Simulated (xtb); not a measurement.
Intended: F6Te, triplet, at a GFN2-xTB geometry (a higher spin typed on purpose: for a closed-shell molecule this is an excited state), GFN2-xTB (xtb).

The xtb input:
```
$ xtb mol.xyz --gfn 2 --chrg 0 --uhf 2 --json

# file mol.xyz
8

F     0.13208014   -1.44202813   -1.51950360
Te   -0.18810848   -0.11260985    0.04188065
F     1.72147784   -0.00682176   -0.40601892
F     0.78251826   -1.50252317    1.23930254
F     0.78251826   -1.50252317    1.23930254
F    -0.16714950    1.21704620   -1.36295986
F     0.47092639    1.15770093    1.34341240
F    -1.85300413    1.22726060    0.46379036
```

Output, abridged:

```
   ID    Z sym.   atoms
    1    9 F      1, 3-8
    2   52 Te     2

           -------------------------------------------------
          |                Calculation Setup                |
           -------------------------------------------------

########################################################################
[ERROR] Program stopped due to fatal error
-3- Some atoms in the start geometry are *very* close
-2- XTB REFUSES TO CONTINUE WITH THIS CALCULATION!
-1- Found *very* short distance of  0.000E+00 for F4-F5
########################################################################
```

Task: What went wrong, and how is it mended?

Result: The line of atom 4 was pasted twice. The program stops before any SCF cycle: `-1- Found *very* short distance of  0.000E+00 for F4-F5`. Mend: delete the second copy.
```diff
 # file mol.xyz
-8
+7
-F     0.78251826   -1.50252317    1.23930254
```
The mended run converges to -31.45500 Eh.
